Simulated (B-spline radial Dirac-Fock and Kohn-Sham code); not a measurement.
**Auger decay of the N7 hole in Ra⁴⁺**

System: Ra⁴⁺, [Xe] 4f14 5d10 6s2 6p4.

The run's input, task.json:

```json
{"items": [{
  "Z": 88,
  "q": 4,
  "cfg": [[1, 0, 2], [2, 0, 2], [2, 1, 6], [3, 0, 2], [3, 1, 6], [3, 2, 10], [4, 0, 2], [4, 1, 6], [4, 2, 10], [4, 3, 14], [5, 0, 2], [5, 1, 6], [5, 2, 10], [6, 0, 2], [6, 1, 4]],
  "A": 226,
  "rrms": 5.7211,
  "do": ["binding", "quiet", "decay"],
  "holes": ["K", "L1", "L2", "L3", "M1", "M2", "M3", "M4", "M5", "N1", "N2", "N3", "N4", "N5", "N6", "N7"]
}]}
```

Launch: `python xray_run.py task.json out`

These are calculated numbers from a radial B-spline solver; the model is a relativistic independent-particle model: LDA orbitals of the hole state, radiative multipoles to third order, Auger rates from the Coulomb interaction with a continuum orbital, Dirac-Fock energies. Kinetic energies are configuration averages from the vacuum level; the two-hole energies are estimated from single-hole states.

| transition | kinetic energy (eV) | width (meV) | share (%) |
| --- | --- | --- | --- |
| N7-O2P3 | 14.40 | 0.856 | 1.2 |
| N7-O3P1 | – | 5.53 | 7.9 |
| N7-O3P2 | – | 1.37 | 2.0 |
| N7-O3P3 | – | 5.00 | 7.2 |
| N7-O4O4 | 69.69 | 1.74 | 2.5 |
| N7-O4O5 | 75.22 | 20.3 | 29.2 |
| N7-O5O5 | 81.18 | 21.0 | 30.2 |
| N7-O4P1 | 116.1 | 0.534 | 0.8 |
| N7-O5P1 | 121.8 | 1.88 | 2.7 |
| N7-O4P2 | 134.2 | 0.385 | 0.6 |
| N7-O5P2 | 139.8 | 1.31 | 1.9 |
| N7-O4P3 | 141.6 | 2.78 | 4.0 |
| N7-O5P3 | 147.3 | 6.27 | 9.0 |
| N7-P1P3 | 186.0 | 0.251 | 0.4 |

A dash stands for an energy that rests on an unreliable hole state.

The listed channels hold 99 % of the non-radiative rate. Summed by principal shells, of 0.0697 eV in all: NOO 61.9 %, NOP 37.4 %, NPP 0.7 %.
